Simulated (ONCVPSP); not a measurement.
**Pseudopotential generation for Ba (Z = 56): ONCV, LDA (Perdew-Wang 92), scalar-relativistic.**

| Property | Result |
| --- | --- |
| Element | barium (Ba) |
| Generator | ONCVPSP 4.0.1 |
| Type | optimised norm-conserving Vanderbilt (ONCV) |
| Functional | LDA (Perdew-Wang 92) |
| Relativity | scalar-relativistic |
| Frozen core | [Kr] 4d10 |
| Valence charge | 10 |
| Reference configuration | 5s2 5p6 6s2 |
| Partial waves | 5s+6s: rc 2.65 bohr, ncon 4, nbas 8, qcut 4 1/bohr, 2 projectors; 5p: rc 2.10 bohr, ncon 4, nbas 9, qcut 3.5 1/bohr, 3 projectors, debl 3.7 Ha; d scattering state at 0.13 Ha: rc 2.10 bohr, ncon 3, nbas 7, qcut 3.9 1/bohr, 2 projectors, debl 3.7 Ha; f scattering state at 0.06 Ha: rc 2.15 bohr, ncon 5, nbas 10, qcut 5.8 1/bohr, 2 projectors, debl 1.8 Ha |
| Local potential | polynomial inside 1.30 bohr (lpopt 1, dvloc0 0 Ha) |
| Core correction | Teter function, fcfact 5.75, rcfact 1.55 |

In the d channel the program set the typed energies aside and used 0.050, 3.750 Ha.

All-electron outer shells of the reference configuration (LDA (PZ), scalar-relativistic, ld1.x):

```csv
shell,level (eV),outermost node (bohr),outermost maximum (bohr)
5s,-33.80,0.80,1.47
5p,-18.80,0.86,1.67
6s,-3.35,1.96,4.05
```

(1) Estimate the cutoffs (Ha) at which the residual kinetic energy of the hardest occupied pseudo-wave falls to 1 and 0.1 mHa per electron.

(2) What does a ghost test show?

(3) Which valence shell sets the plane-wave cutoff?

## Answers

(1) 15 Ha and 58 Ha. The cutoffs count occupied waves only; projector 2 of the f channel, the hardest unoccupied one, needs 105 Ha at the loose tolerance.

(2) Ghosts flagged at negative energy: s at -0.32 eV; GHOST(+) flagged for f at 1.66 eV, p at 295.5 eV. A true bound ghost makes a file unfit for plane-wave use.

(3) 5p: 15 Ha for 1 mHa per electron, against 6 Ha for 5s.

Its largest configuration-test error is -0.4 meV (5s2 5p6 6s1). 2 of 4 tests not solved or not reliable.

The ONCVPSP run behind this took 8.4 s of wall time on one thread (processor not recorded).
